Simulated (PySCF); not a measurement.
One of the candidates below gave these computed data.

All candidates are C8H6N2.

| technique | computed result |
| --- | --- |
| NMR, other nuclei | isotropic shieldings of nuclei other than C and H, by class: -205 (1 N), -186 (1 N) ppm [GIAO PBE0/pcSseg-1] |
| 1H NMR | chemical shifts (computed TMS as zero) by class: 9.41 (1 H), 8.06 (1 H), 7.73 (1 H), 7.49 (1 H), 6.24 (1 H), 3.41 (1 H) ppm [GIAO PBE0/pcSseg-1] |
| 13C NMR | chemical shifts (computed TMS as zero) by class: 160.1 (1 C), 152.4 (1 C), 138.1 (1 C), 134.3 (1 C), 133.1 (1 C), 121.9 (1 C), 100.1 (1 C), 84.2 (1 C) ppm [GIAO PBE0/pcSseg-1] |
| Dipole | 3.61 D [B3LYP/def2-SVPD] |
| UV, strongest line | among the 8 lowest singlet transitions: S8 at 5.43 eV (228 nm, f = 0.341) [TDDFT B3LYP/def2-SVPD] |
| Rotational structure | rotational constants A, B, C: 1.696, 1.532, 0.805 GHz [GFN2-xTB] |

The electronic properties come from PySCF, for the isolated species, density fitting. Levels stand in brackets. Geometry: GFN2-xTB, one conformer, isolated molecule. NMR values are class means; diastereotopic atoms form classes of their own.

Task: Which candidate is it?
A. `N#C[C@@]12CC=C[C@]1(C#N)C2`
B. `c1ccc2cnncc2c1`
C. `C#Cc1ccnnc1C=C`
D. `C=N/C=C1/C(=C)C=C1C#N`
E. `C#Cc1cnncc1C=C`

Result: C. It is `C#Cc1ccnnc1C=C`. Numbering: `[CH:1]#[C:2][c:3]1[cH:4][cH:5][n:6][n:7][c:8]1[CH:9]=[CH2:10]`. Its formula, C8H6N2, gives 7 degrees of unsaturation: 1 ring and 6 π bonds in the structure found (Kekulé form). 8 carbons fall into 8 classes; from least to most shielded: substituted aromatic carbon [C8] (160.1 ppm), aromatic CH next to a ring nitrogen [C5] (152.4 ppm), alkene CH carbon [C9] (138.1 ppm), aromatic CH carbon [C4] (134.3 ppm), terminal =CH2 carbon [C10] (133.1 ppm), substituted aromatic carbon [C3] (121.9 ppm), terminal alkyne carbon [C1] (100.1 ppm), alkyne carbon [C2] (84.2 ppm). Hydrogen classes from least to most shielded: 1 H on an aromatic CH next to a ring nitrogen, C5 (9.41 ppm), 1 H on a terminal =CH2 carbon, C10 (8.06 ppm), 1 H on an alkene CH carbon, C9 (7.73 ppm), 1 H on an aromatic CH carbon, C4 (7.49 ppm), 1 H on a terminal =CH2 carbon, C10 (6.24 ppm), 1 H on a terminal alkyne carbon, C1 (3.41 ppm). The other shieldings belong to: -205 ppm, pyridine-type nitrogen [N6]; -186 ppm, pyridine-type nitrogen [N7]. The optimised geometry has point group Cs and is an asymmetric top.

The others, at the same levels:
- `N#C[C@@]12CC=C[C@]1(C#N)C2` fails: its computed 13C shifts are 140.3 (1 C), 140.3 (1 C), 123.0 (1 C), 121.5 (1 C), 44.7 (1 C), 35.6 (1 C), 33.7 (1 C), 24.9 (1 C) ppm, 1H shifts are 6.18 (1 H), 5.78 (1 H), 3.16 (1 H), 2.76 (1 H), 1.92 (1 H), 0.75 (1 H) ppm and smallest rotational constant is 0.996 GHz (against 0.805 GHz).
- `c1ccc2cnncc2c1` fails: it has 4 carbon classes against 8; its computed 13C shifts are 154.4 (2 C), 136.9 (2 C), 132.0 (2 C), 129.8 (2 C) ppm, 1H shifts are 9.91 (2 H), 8.22 (2 H), 8.21 (2 H) ppm and rotational constant A is 3.312 GHz (against 1.696 GHz).
- `C#Cc1cnncc1C=C` fails: its computed 13C shifts are 158.5 (1 C), 148.3 (1 C), 139.6 (1 C), 138.1 (1 C), 128.1 (1 C), 121.3 (1 C), 100.6 (1 C), 83.1 (1 C) ppm and 1H shifts are 9.82 (1 H), 9.55 (1 H), 7.59 (1 H), 6.70 (1 H), 6.07 (1 H), 3.41 (1 H) ppm.
- `C=N/C=C1/C(=C)C=C1C#N` fails: its computed 13C shifts are 164.1 (1 C), 157.7 (1 C), 152.4 (1 C), 150.1 (1 C), 135.4 (1 C), 131.6 (1 C), 117.4 (1 C), 110.0 (1 C) ppm, 1H shifts are 7.72 (1 H), 7.52 (1 H), 7.41 (1 H), 6.76 (1 H), 5.43 (1 H), 5.40 (1 H) ppm and rotational constant A is 1.594 GHz (against 1.696 GHz).

Each candidate is one conformer, not necessarily the lowest. The conformers computed, where there is a choice (atom-mapped SMILES and torsion angles):
- `[CH:1]#[C:2][c:3]1[cH:4][cH:5][n:6][n:7][c:8]1[CH:9]=[CH2:10]`: N7–C8–C9–C10 0°
- `[CH:1]#[C:2][c:3]1[cH:4][n:5][n:6][cH:7][c:8]1[CH:9]=[CH2:10]`: C7–C8–C9–C10 -13°
- `[CH2:1]=[N:2]/[CH:3]=[C:4]1/[C:5](=[CH2:6])[CH:7]=[C:8]1[C:9]#[N:10]`: C1–N2–C3–C4 180°

The conformers of `N#C[C@@]12CC=C[C@]1(C#N)C2` aren't listed.

Timing: 8 timed runs behind this (inputs of 16 atoms) needed 26 to 70 s of wall time each (median 50 s), on one thread of Arm Neoverse N1 (where recorded). For example: PBE0/pcSseg-1 NMR shielding (5 runs), 26 to 62 s each; TDDFT B3LYP/def2-SVPD, 49 s. The times give a sense of scale, and aren't a controlled comparison. Some hosts were shared with other jobs.
